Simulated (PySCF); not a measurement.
## Where the electron goes

Compound: Ga(NHMe2)F3, C2H7F3GaN.
Z-matrix (Å and degrees, PBE0-D3(BJ)/def2-SVP geometry), rows numbered from 1:
```
Ga
N   1  2.0392
C   2  1.4695  1  109.17
C   2  1.4697  1  109.14  3  -125.01
H   2  1.0219  1  106.34  3   117.47
H   3  1.0980  2  108.79  1    59.25
H   3  1.0984  2  108.38  1   -58.36
H   3  1.1013  2  111.44  1  -179.19
H   4  1.1013  2  111.44  1   179.92
H   4  1.0978  2  108.82  1   -58.26
H   4  1.0986  2  108.37  1    59.34
F   1  1.7579  2  101.17  3   -59.15
F   1  1.7580  2  101.73  3   179.56
F   1  1.7611  2   99.06  3    60.29
```

Level of theory: TDDFT PBE0/def2-SVPD, vertical, gas phase, core orbitals frozen in the response (PySCF). Relativistic effects, spin–orbit coupling among them, are left out although an element past zinc is present.

Kohn–Sham orbitals with the atoms that hold most of them (Löwdin shares over 4%, at most four atoms; ? is withheld):

```json
{"orbital": "HOMO-3", "ε (eV)": "-10.57", "atoms": "F14 38%, F12 28%, F13 27%, Ga1 5%"}
{"orbital": "HOMO-2", "ε (eV)": "-10.55", "atoms": "F13 34%, F12 31%, F14 28%, Ga1 5%"}
{"orbital": "HOMO-1", "ε (eV)": "-10.45", "atoms": "?"}
{"orbital": "HOMO", "ε (eV)": "?", "atoms": "N2 36%, F12 10%, F13 9%, C4 8%"}
{"orbital": "LUMO", "ε (eV)": "-0.58", "atoms": "?"}
{"orbital": "LUMO+1", "ε (eV)": "0.32", "atoms": "Ga1 19%, H5 12%, H9 10%, H8 10%"}
{"orbital": "LUMO+2", "ε (eV)": "0.79", "atoms": "H5 17%, Ga1 15%, H8 8%, H7 8%"}
```

Task: Give the leading atoms of the HOMO-1.

Result: F14 (bonded to Ga) 35%; F13 (bonded to Ga) 32%; F12 (bonded to Ga) 32%.

Task: Give the leading atoms of the LUMO.

Result: Ga1 (bonded to 3 F and N) 40%; H5 (bonded to N) 10%; N2 (bonded to 2 C, Ga and H) 7%; C4 (bonded to N and 3 H) 7%.

Task: What is the HOMO energy, and the HOMO–LUMO gap?

Result: ε(HOMO) = -9.72 eV; the gap is 9.14 eV (0.3358 hartree).

Task: The HOMO–LUMO gap is 9.14 eV. Where does the response calculation put the lowest singlet, and from which orbitals?

Result: S1 is at 7.88 eV (f = 0.036), 1.26 eV below the gap, made of HOMO→LUMO (98%). 

Task: Give energy, strength and leading configuration of S1, S2 and S7, and follow the Löwdin shares of the leading atoms from the occupied to the empty orbital.

Result: 
- S1 (7.88 eV, f 0.036), HOMO→LUMO (98%): N2 36% → 7%, F12 10% → at most 8%, Ga1 at most 8% → 40%, H5 at most 8% → 10%
- S2 (8.40 eV, f 0.0000), HOMO-1→LUMO (86%): F14 35% → at most 8%, F13 32% → at most 8%, Ga1 at most 2% → 40%, H5 at most 2% → 10%
- S7 (8.76 eV, f 0.136), HOMO→LUMO+1 (83%): N2 36% → at most 10%, F12 10% → at most 10%, Ga1 at most 8% → 19%, H5 at most 8% → 12%

Löwdin shares depend on the basis, the more so with diffuse functions.

Run time: the TDDFT PBE0/def2-SVPD run behind this (14 atoms in its input) took 70 s on one thread of Arm Neoverse V1, with a peak memory of 0.95 GiB. The host was shared, so the time is rough.
